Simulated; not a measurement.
Reactions of C$_{2}$H$_{7}$BSe (`B[Se]CC`).

Isolated molecules relaxed with PBE0-D4/def2-TZVP; ΔE leaves out vibrations. CCSD(T)/CBS is the MP2 limit (def2-TZVPP, def2-QZVPP) plus CCSD(T) − MP2 in def2-TZVPP, frozen cores. This one scheme is used for every species. DFT in def2-TZVPP. Elements past krypton have def2 core potentials. For Ga, Ge, Se, Te outer-core shells are correlated without core-valence functions, which leaves a few kJ/mol of doubt a bond. Scalar relativity is left out up to krypton. One conformer a species, not always the lowest.

| reaction | r2SCAN-D4 (kJ/mol) | PBE-D4 (kJ/mol) |
| --- | --- | --- |
| `B[Se]CC` + `C=CC(C)(C)C` → `C=C[Se]CC` + `BC(C)(C)C` | 112 | 110 |
| `B[Se]CC` + `[CH3][AlH][SH]` → `B[Se][CH2][AlH][SH]` + ethane | -10 | -12 |
| `B[Se]CC` + `CN[SiH2]F` → `BN(C)[SiH2]F` + `CC[SeH]` | -33 | -30 |
| `B[Se]CC` + `[CH3][AlH][CH]=N` → `CC[Se]C=N` + `[BH2][AlH][CH3]` | 128 | 124 |
| `B[Se]CC` + `C=[CH][Ga]([F])[F]` → `B[Se]C=C` + `C[CH2][Ga]([F])[F]` | 1 | -2 |
| `B[Se]CC` + `C[Se]B(O)O` → `CC[Se]B(O)O` + `B[Se]C` | -1 | -2 |
| `B[Se]CC` + `BC(C)(F)[SiH3]` → `CC[Se][SiH3]` + `BC(B)(C)F` | 28 | 28 |
| `B[Se]CC` + `O[SiH](F)[O][GeH3]` → `CO[SiH](F)[O][GeH3]` + `B[Se]C` | 56 | 55 |
| `B[Se]CC` + `C[SiH2][Te]B(O)O` → `B[Se][SiH2]C` + `CC[Te]B(O)O` | 5 | 5 |
| `B[Se]CC` + `N=C=CO` → `CCN=C=CO` + `B[SeH]` | 14 | 15 |

(1) Give the CCSD(T)/CBS values in the same order. (Best estimate.)

Largest T1 diagnostic: 0.014, for `N=C=CO`.

## Answers

(1) The program gave: 117, -10, -35, 140, 5, -1, 30, 61, 1, 16 kJ/mol.

Wall-clock times of runs on species here (5 to 18 atoms): PBE-D4/def2-TZVPP single point (30 runs), 0.75 to 8.5 s each on 2 to 4 threads, plus one NVIDIA H100 GPU for 6 of the runs; PBE0-D4/def2-TZVP vibrational analysis (17 runs), 20 s to 4.4 min each on 2 to 4 threads, plus one NVIDIA H100 GPU for one of the runs. They ran on various AMD EPYC, Arm Neoverse and Intel Xeon processors (where recorded). Some hosts and some GPUs were shared, so the times are rough. The program was a development build.
